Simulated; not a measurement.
The structure below was handed to an optimiser as a first guess. ZrH3, start shape: trigonal planar.

```xyz
4

Zr     0.0000     0.0000     0.0000
H      2.0613     0.0000     0.0000
H     -1.0306     1.7851     0.0000
H     -1.0306    -1.7851     0.0000
```
Charge 0, spin multiplicity 2.

Calculation: Hartree-Fock/def2-TZVP with def2 ECPs, unrestricted.

After 4 energy evaluations the energy has fallen by 8.25 kcal/mol and the intended bonds are there, in a shape that is trigonal planar. The end point (D3h): minimum.

Final distances Zr1–H2 1.897 Å, Zr1–H3 1.897 Å, Zr1–H4 1.897 Å; angles at Zr1 120, 120, 120°.

At the end point <S²> = 0.76. Spin–orbit coupling is left out, which matters for heavy atoms. The multiplicity was held at 2; other spin states were not compared, and one may lie lower. Bonds are judged by distance (1.2 times the sum of covalent radii, 1.32 for bridging hydrogen, 1.5 where pieces are held stiffly; atoms across a flat four-ring of two O, N, S or halogen bridges, and doubly bridged s-block atoms, are not joined).
